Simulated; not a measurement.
Program: an electronic-structure code. Geometries: PBE0-D4/def2-TZVP. ΔE: electronic, gas phase. CCSD(T)/CBS adds triple-zeta CCSD(T) − MP2 to the extrapolated MP2 energy (def2 sets, frozen cores). This one scheme is used for every species. DFT in def2-TZVPP. B3LYP here is the variant with VWN-RPA as its local correlation; programs differ in this. One conformer a species, not always the lowest.

`BCN(B)C` + `N[SiH3]` → `BCN[SiH3]` + `BNC`  (substitution at a C–N bond)

```tsv
level	ΔE (eV)
PBE-D4	0.07
B3LYP-D4	0.06
ωB97M-V	0.09
PBE	0.05
MP2/def2-TZVPP	0.15
SCS-MP2/def2-QZVPP	0.12
HF/CBS(def2)	0.01
CCSD/CBS(def2)	0.11
```

What does CCSD(T)/CBS give? (An estimate is asked.)

The program gave: +0.13 eV. The listed levels differ from it by -0.06, -0.07, -0.04, -0.08, 0.02, -0.01, -0.12, -0.02 eV.

Largest T1 diagnostic among the species: 0.013.

The D4 term adds +0.03 eV with B3LYP and +0.02 eV with PBE0; it sums over pairs of atoms, weighted by their polarisabilities, and B3LYP, whose exchange is more repulsive, gets the larger term. In def2-TZVPP, CCSD(T) changes the Hartree–Fock value by +0.12 eV (the triples alone add +0.02 eV) and MP2 changes it by +0.14 eV.

CCSD(T)/CBS has its own doubt, a few kJ/mol and more with outer-core shells, so smaller differences from it don't rank the levels.

Wall times of runs on species here (7 to 14 atoms): PBE-D4/def2-TZVPP single point (4 runs), 0.65 to 2.7 s each; CCSD(T)/def2-TZVPP single point (4 runs), 3.6 s to 2.6 min each. They ran on 2 to 4 threads of Arm Neoverse V2 or Intel Xeon 6975P-C. The hosts were shared, so the times are rough. The program was a development build.
